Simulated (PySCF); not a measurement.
Several orderings of computed values.

Each SMILES stands for a single optimised conformer of the isolated species, non-relativistic unless stated; the electronic structure was computed with PySCF and density fitting.

The conformers computed, where there is a choice (atom-mapped SMILES and torsion angles):
- `[CH3:1][C@@:2]1([C:3]([NH2:4])=[O:5])[CH:6]=[C:7]1[CH2:8][C:9]#[N:10]`: C1–C2–C3–N4 9°, C6–C7–C8–C9 132°, H–N4–C3–C2 -179°, H–N4–C3–C2 0°
- `[CH2:1]=[CH:2][CH2:3][PH:4][c:5]1[cH:6][cH:7][cH:8][s:9]1`: C1–C2–C3–P4 -108°, C2–C3–P4–C5 163°, C3–P4–C5–C6 111°
- `[CH3:1][Si:2]([CH3:3])([CH3:4])[CH2:5][S:6](=[O:7])(=[O:8])[Cl:9]`: C1–Si2–C5–S6 157°, Si2–C5–S6–O7 -82°
- `[CH3:1][C:2](=[O:3])[c:4]1[cH:5][c:6]([CH3:7])[cH:8][n:9][n:10]1`: C1–C2–C4–C5 180°
- `[CH:1]#[C:2][CH2:3][C:4](=[S:5])[O:6][CH3:7]`: C2–C3–C4–S5 -95°, C3–C4–O6–C7 -177°
- `[CH3:1][C:2](=[O:3])[c:4]1[cH:5][p:6][cH:7][cH:8][c:9]1[SiH3:10]`: C1–C2–C4–C5 1°
- `[CH3:1][CH:2]([CH3:3])[CH2:4][C:5]([CH3:6])([CH3:7])[C:8](=[O:9])[F:10]`: C1–C2–C4–C5 -176°, C2–C4–C5–C6 174°, C4–C5–C8–O9 138°
- `[CH3:1][C:2]([CH3:3])([CH3:4])[CH2:5][O-:6]`: C1–C2–C5–O6 180°
- `[CH2:1]=[CH:2][C@:3]1([Cl:4])[C:5]([C:6]#[N:7])=[C:8]1[CH2:9][Cl:10]`: C1–C2–C3–Cl4 0°, C5–C8–C9–Cl10 -113°
- `[F:1][C:2]([F:3])([F:4])[CH2:5]/[CH:6]=[CH:7]/[S-:8]`: F1–C2–C5–C6 179°, C2–C5–C6–C7 117°

The conformers of `CN(C)[C@]12C=C(F)[C@]3(C#N)[C@H]1[C@@H]32` aren't listed.

Problem. Rank by HOMO–LUMO gap, highest first (PBE0/pcSseg-1 at GFN2-xTB geometries).
A. `P(c1sccc1)CC=C`
B. `C[Si](C)(C)CS(=O)(=O)Cl`
C. `COC(=S)CC#C`
D. `[C@H]12[C@]3([C@@H]2[C@@]1(C(F)=C3)C#N)N(C)C`
E. `C[C@@]1(C(N)=O)C=C1CC#N`
F. `CC(=O)c1cc(C)cnn1`
G. `C#Cc1cc[n+]([O-])c(C)c1`

Solution. B (7.60 eV), E (6.87 eV), D (6.66 eV), A (5.84 eV), C (5.20 eV), F (4.78 eV), G (4.59 eV).

Problem. Rank by HOMO energy, lowest first (PBE0/pcSseg-1 at GFN2-xTB geometries).
A. `C(C)(C)CC(C(F)=O)(C)C`
B. `C[C@@]1(C(N)=O)C=C1CC#N`
C. `C#CC1=CC(C)=[N+]([O-])C=C1`
D. `CC(=O)c1cpccc1[SiH3]`
E. `ClS(=O)(=O)C[Si](C)(C)C`
F. `CC(=O)C1=NN=CC(C)=C1`
G. `O(C(CC#C)=S)C`

Solution. E (-8.88 eV), A (-8.62 eV), D (-7.55 eV), B (-7.33 eV), F (-6.91 eV), G (-6.66 eV), C (-6.30 eV).

Problem. By how much do the two ends of that ranking differ?

Solution. By 2.58 eV, between `C#Cc1cc[n+]([O-])c(C)c1` and `C[Si](C)(C)CS(=O)(=O)Cl`.

Problem. Rank by smallest rotational constant, lowest first (GFN2-xTB).
A. `CC(C)(C)C[O-]`
B. `S=C(CC#C)OC`
C. `C([C@@]1(Cl)C(CCl)=C1C#N)=C`
D. `FC(F)(F)C/C=C/[S-]`

Solution. C (0.547 GHz), D (0.654 GHz), B (1.239 GHz), A (2.684 GHz).

Problem. Give the two extremes of that set in cm⁻¹.

Solution. `C=C[C@]1(Cl)C(C#N)=C1CCl`: 0.0183 cm⁻¹; `CC(C)(C)C[O-]`: 0.0895 cm⁻¹.

Problem. Rank by dipole moment, lowest first (PBE0/pcSseg-1 at GFN2-xTB geometries).
A. `C#CCC(=S)OC`
B. `C[Si](C)(C)CS(=O)(=O)Cl`
C. `C=C[C@]1(Cl)C(C#N)=C1CCl`
D. `C[C@@]1(C(N)=O)C=C1CC#N`
E. `CC(=O)c1cpccc1[SiH3]`

Solution. A (2.15 D), E (2.56 D), D (2.83 D), C (2.98 D), B (4.28 D).

Problem. Give the two extremes of that set in atomic units.

Solution. `C#CCC(=S)OC`: 0.85 au; `C[Si](C)(C)CS(=O)(=O)Cl`: 1.68 au.

Cost: 12 timed runs behind this (PBE0/pcSseg-1 NMR shielding; inputs of 12 to 25 atoms) took 9.3 s to 2.6 min of wall time each (median 57 s), on one thread of various AMD EPYC, Arm Neoverse and Intel Xeon processors (where recorded). Some hosts were shared, so the times are rough.
